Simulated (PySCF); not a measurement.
A series of related molecules.

All values: PBE0/pcSseg-1 (PySCF) at GFN2-xTB geometries, gas phase, one conformer each.

**Question.** Rank by HOMO energy, highest first.
A. `CC(C)C1=NN(C)C[C@H]1F`
B. `CC(C)C1=NNC[C@H]1C`
C. `CC(C)C1=NN(C)C[C@H]1C`

**Answer.** C (-5.51 eV), B (-5.74 eV), A (-5.99 eV).

**Question.** Rank by dipole moment, highest first.
A. `[CH3:1][CH:2]([CH3:3])[C:4]1=[N:5][N:6]([CH3:7])[CH2:8][C@H:9]1[CH3:10]` with C1–C2–C4–N5 -60°, C4–N5–N6–C7 151°, N5–N6–C8–C9 -18°, N6–C8–C9–C10 -103°, C2–C4–C9–C8 173°
B. `[CH3:1][CH:2]([CH3:3])[C:4]1=[N:5][N:6]([CH3:7])[CH2:8][C@H:9]1[F:10]` with C1–C2–C4–N5 99°
C. `[CH3:1][CH:2]([CH3:3])[C:4]1=[N:5][NH:6][CH2:7][C@H:8]1[CH3:9]` with C1–C2–C4–N5 59°, C4–N5–N6–C7 13°, N5–N6–C7–C8 -17°, N6–C7–C8–C9 -104°, C2–C4–C8–C7 173°

**Answer.** C (2.17 D), A (1.89 D), B (1.43 D).

All values together:

| SMILES | change | formula | μ (D) | HOMO (eV) | LUMO (eV) | lowest IAO charge (e) | highest IAO charge (e) | lowest Hirshfeld charge (e) | highest Hirshfeld charge (e) |
| --- | --- | --- | --- | --- | --- | --- | --- | --- | --- |
| CC(C)C1=NN(C)C[C@H]1C | parent | C8H16N2 | 1.89 | -5.51 | 0.47 | -0.417 (C) | +0.165 (H) | -0.121 (C) | +0.053 (C) |
| CC(C)C1=NN(C)CC1 | CH3 replaced by H | C7H14N2 | 1.85 | -5.51 | 0.65 | -0.418 (C) | +0.166 (H) | -0.123 (N) | +0.050 (C/H) |
| CC(C)C1=NN(C)C[C@H]1F | CH3 replaced by F | C7H13FN2 | 1.43 | -5.99 | 0.06 | -0.415 (C) | +0.169 (H) | -0.125 (F) | +0.056 (C) |
| CC(C)C1=NNC[C@H]1C | CH3 replaced by H | C7H14N2 | 2.17 | -5.74 | 0.54 | -0.417 (C) | +0.268 (H) | -0.121 (C/N) | +0.122 (H) |

Conformers: `[CH3:1][CH:2]([CH3:3])[C:4]1=[N:5][N:6]([CH3:7])[CH2:8][C@H:9]1[CH3:10]` with C1–C2–C4–N5 -60°, C4–N5–N6–C7 151°, N5–N6–C8–C9 -18°, N6–C8–C9–C10 -103°, C2–C4–C9–C8 173°; `[CH3:1][CH:2]([CH3:3])[C:4]1=[N:5][N:6]([CH3:7])[CH2:8][CH2:9]1` with C1–C2–C4–N5 115°, C4–N5–N6–C7 151°, N5–N6–C8–C9 -16°, N6–C8–C9–C4 13°, C2–C4–C9–C8 175°; `[CH3:1][CH:2]([CH3:3])[C:4]1=[N:5][N:6]([CH3:7])[CH2:8][C@H:9]1[F:10]` with C1–C2–C4–N5 99°; `[CH3:1][CH:2]([CH3:3])[C:4]1=[N:5][NH:6][CH2:7][C@H:8]1[CH3:9]` with C1–C2–C4–N5 59°, C4–N5–N6–C7 13°, N5–N6–C7–C8 -17°, N6–C7–C8–C9 -104°, C2–C4–C8–C7 173°.

**Question.** Give the shifts from the parent, `CC(C)C1=NN(C)C[C@H]1C`.

**Answer.** 
| SMILES | change in μ (D) | change in HOMO (eV) | change in LUMO (eV) |
| --- | --- | --- | --- |
| CC(C)C1=NN(C)CC1 | -0.04 | 0.00 | +0.18 |
| CC(C)C1=NN(C)C[C@H]1F | -0.46 | -0.48 | -0.41 |
| CC(C)C1=NNC[C@H]1C | +0.28 | -0.23 | +0.07 |

Time and hardware: 4 timed runs behind this (PBE0/pcSseg-1 NMR shielding; inputs of 23 to 26 atoms) needed 39 s to 1.9 min of wall time each, on one thread of Arm Neoverse N1 (where recorded). Some hosts were shared with other jobs.
